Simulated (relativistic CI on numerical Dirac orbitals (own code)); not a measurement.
## Cf²³⁺: sensitivity of the levels to the model

Base calculation: Dirac-Coulomb-Breit CI, separate exchange-only KLI orbitals for each configuration, model QED, unscaled Slater integrals.

CI space (outside the closed core [Kr] 4d10): 4f14.5s2.5p6.5d7, 4f14.5s2.5p6.5d6.5f, 4f14.5s2.5p5.5d8, 4f14.5s2.5p6.5d6.6s, 4f14.5s2.5p6.5d6.5g, 4f14.5s.5p6.5d8, 4f14.5s2.5p5.5d7.5f, 4f14.5s2.5p6.5d6.6p, 4f14.5s2.5p6.5d5.5f.6s, 4f14.5s2.5p6.5d5.6s.6p, 4f14.5s2.5p5.5d7.5g, 4f14.5s2.5p6.5d6.6d, 4f14.5s.5p6.5d7.5f, 4f14.5s2.5p5.5d7.6s, 4f14.5s2.5p6.5d6.7s, 4f14.5s2.5p6.5d6.6f, 4f14.5s2.5p6.5d6.7p, 4f14.5s2.5p6.5d6.8s, 4f14.5s2.5p6.5d6.7f, 4f13.5s2.5p6.5d8, 4f14.5p6.5d8.6p, 4f14.5s2.5p6.5d5.6s2, 4f14.5s2.5p6.5d4.5f.6s2, 4f14.5s2.5p6.5d4.5g.6s2, 4f14.5s2.5p5.5d5.5f.6s2, 4f14.5p6.5d9, 4f14.5p5.5d10, 4f14.5p5.5d9.5f, 4f14.5p6.5d8.6s, 4f14.5p5.5d9.6s, 4f14.5p5.5d8.5f.6s. Double excitations out of closed p, d and f shells are left out; levels of such configurations are missing from the list, as are those of other unlisted configurations, and high levels can miss mixing partners. These lack a partner that the ground configuration has and come out too high: 4f14.5s2.5p5.5d7.5g, 4f13.5s2.5p6.5d8.

Variants: (1) one mean potential for all configurations; (2) only the first configuration. Shifts of the energy above 4f14.5s2.5p6.5d7 4F_9/2, in cm⁻¹, for the lowest level and the first level of each name with at least 55 % of one term (blank where a level changes its place among those of its configuration and J or its character, or is not in the variant):

```tsv
Level	Base	Δ(1)	Δ(2)
4f14.5s2.5p6.5d7 4F_9/2	0	0	0
4f14.5s2.5p6.5d7 4F_7/2	115765	-49	-1367
4f14.5s2.5p6.5d7 4P_5/2	138806	-60	-365
4f14.5s2.5p6.5d7 2H_11/2	148130	-58	+1424
4f14.5s2.5p6.5d7 2F_5/2	169970	-66	+1293
4f14.5s2.5p6.5d7 2D_3/2	210106	-75	-1858
4f14.5s2.5p6.5d7 4F_5/2	249450	-103	-2919
4f14.5s2.5p5.5d8 4G°_11/2	1075109	-1238
```

At this charge energies of transitions that change n are usually good to better than 1 %, and those within a shell (Δn = 0) to a few per cent. Terms inside the open d or f shell come out 10 to 20 % too wide with unscaled integrals.

Ionisation energy from the two ground configurations alone: base 630.297 eV. The NIST ASD value (theoretical) is 630 eV.

LS names give the leading component of a level, which can be under half, so a name can repeat, a term be missing and a line seem to break the LS rules.

Time and hardware: 3 timed runs behind this took 0.12 to 16 s of wall time each, on one thread of Arm Neoverse V1. The hosts were shared with other jobs, which can slow a run.
